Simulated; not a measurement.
```yaml
crystal:
  periodic: [false, false, false]
  atoms:
    - {symbol: F, position_ang: [1.291030, -1.579356, 0.457487]}
    - {symbol: C, position_ang: [0.543215, -0.527430, 0.260724]}
    - {symbol: C, position_ang: [-0.451828, -0.104661, -0.524885]}
    - {symbol: Cl, position_ang: [-1.453985, -0.571364, -1.794594]}
    - {symbol: B, position_ang: [0.062206, 0.836982, 0.502922]}
    - {symbol: H, position_ang: [0.051463, 1.881929, 1.052247]}
basis:
  gaussian: {orbitals: STO-3G, point_charges: [{charge: 2.00, position_ang: [5.453, -0.025, -0.050]}]}
total_charge: -1
magnetization: {spin_polarized: true, initial_magnetization: 2}
hamiltonian: {xc: {name: PBE-QIDH}}
accuracy: high
output: {forces: true}
```

```sh
$ dft run in.yaml --threads 2 --pin off --events-out ev --progress --plain --max-ram 4352MiB
```

Output, abridged:

```
Error: a molecule whose nuclei and cores have a total charge of 44 cannot have a net charge of -1 together with 2 unpaired electrons
```

Something in this input is off. What?

The number of unpaired electrons doesn't fit the electron count. The input was rejected before any iteration.
